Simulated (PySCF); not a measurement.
Match the calculated data to a structure.

All candidates are C6H9NS2.

| technique | computed result |
| --- | --- |
| Dipole | 4.72 D [PBE0/pcSseg-1] |
| 13C NMR | chemical shifts (computed TMS as zero) by class: 121.2 (1 C), 60.9 (1 C), 39.8 (2 C), 30.1 (1 C), 23.7 (1 C) ppm [GIAO PBE0/pcSseg-1] |
| NMR, other nuclei | isotropic shieldings of nuclei other than C and H, by class: -37 (1 N), 415 (2 S) ppm [GIAO PBE0/pcSseg-1] |
| Rotational structure | rotational constants A, B, C: 2.065, 0.840, 0.656 GHz [GFN2-xTB] |
| 1H NMR | chemical shifts (computed TMS as zero) by class: 4.08 (1 H), 2.90 (2 H), 2.87 (2 H), 2.51 (2 H), 2.05 (1 H), 1.77 (1 H) ppm [GIAO PBE0/pcSseg-1] |

Gas-phase values; electronic properties from PySCF, density fitting. Levels stand in brackets. Geometry: GFN2-xTB, one conformer, isolated molecule. NMR classes are plain means over equivalent atoms (diastereotopic ones count apart unless rotation or inversion swaps them), as if these changed places fast.

Question: Which candidate is it?
A. `CSc1csc(CN)c1`
B. `N#CCC1SCCCS1`
C. `CC(C)(C)SC(=S)C#N`
D. `C[C@@H]1SCC[C@@H](C#N)S1`

Answer: B. It is `N#CCC1SCCCS1`. Numbering: `[N:1]#[C:2][CH2:3][CH:4]1[S:5][CH2:6][CH2:7][CH2:8][S:9]1`. Its formula, C6H9NS2, gives 3 degrees of unsaturation: 1 ring and 2 π bonds in the structure found. 6 carbons fall into 5 classes; from least to most shielded: nitrile carbon [C2] (121.2 ppm), ring sp3 carbon bound to sulfur [C4] (60.9 ppm), ring sp3 carbon bound to sulfur [C6/C8] (39.8 ppm, 2 C), ring CH2 carbon [C7] (30.1 ppm), sp3 carbon next to a nitrile [C3] (23.7 ppm). Hydrogen classes from least to most shielded: 1 H on an sp3 carbon bound to sulfur, C4 (4.08 ppm), 2 H on 2 like atoms (sp3 carbon bound to sulfur), C6/C8 (2.90 ppm), 2 H on 2 like atoms (sp3 carbon bound to sulfur), C6/C8 (2.87 ppm), 2 H on an sp3 carbon next to a nitrile, C3 (2.51 ppm), 1 H on a ring CH2 carbon, C7 (2.05 ppm), 1 H on a ring CH2 carbon, C7 (1.77 ppm). The other shieldings belong to: -37 ppm, nitrile nitrogen [N1]; 415 ppm, sulfide sulfur [S5/S9]. The optimised geometry has point group C1 and is an asymmetric top.

The others, at the same levels:
- `CC(C)(C)SC(=S)C#N` fails: it has 4 carbon classes against 5; its computed 13C shifts are 217.4 (1 C), 116.5 (1 C), 61.8 (1 C), 30.7 (3 C) ppm, 1H shifts are 1.87 (9 H) ppm and rotational constant A is 1.931 GHz (against 2.065 GHz).
- `CSc1csc(CN)c1` fails: it has 6 carbon classes against 5; its computed 13C shifts are 163.0 (1 C), 142.9 (1 C), 126.4 (1 C), 115.7 (1 C), 47.0 (1 C), 19.4 (1 C) ppm, 1H shifts are 6.70 (1 H), 5.92 (1 H), 3.91 (2 H), 2.41 (3 H), 0.85 (2 H) ppm and rotational constant A is 2.723 GHz (against 2.065 GHz).
- `C[C@@H]1SCC[C@@H](C#N)S1` fails: it has 6 carbon classes against 5; its computed 13C shifts are 122.7 (1 C), 55.4 (1 C), 34.4 (1 C), 34.3 (1 C), 32.6 (1 C), 21.0 (1 C) ppm, 1H shifts are 4.66 (1 H), 3.58 (1 H), 3.45 (1 H), 2.61 (1 H), 2.18 (1 H), 2.00 (1 H), 1.60 (3 H) ppm and rotational constant A is 1.575 GHz (against 2.065 GHz).

Each candidate is one conformer, not necessarily the lowest. Dipoles, sizes and rotational constants follow the conformer. The torsions of the flexible species, by atom-mapped SMILES:
- `[CH3:1][C:2]([CH3:3])([CH3:4])[S:5][C:6](=[S:7])[C:8]#[N:9]`: C1–C2–S5–C6 -62°, C2–S5–C6–S7 180°
- `[CH3:1][S:2][c:3]1[cH:4][s:5][c:6]([CH2:7][NH2:8])[cH:9]1`: C1–S2–C3–C4 -1°, S5–C6–C7–N8 -84°, H–N8–C7–C6 61°, H–N8–C7–C6 -57°

The conformers of `N#CCC1SCCCS1` and `C[C@@H]1SCC[C@@H](C#N)S1` aren't listed.

Time and hardware: 4 timed runs behind this (PBE0/pcSseg-1 NMR shielding; inputs of 18 atoms) took 39 s to 1.7 min of wall time each, on one thread of various Arm Neoverse and Intel Xeon processors (where recorded). Some hosts were shared, so the times are rough.
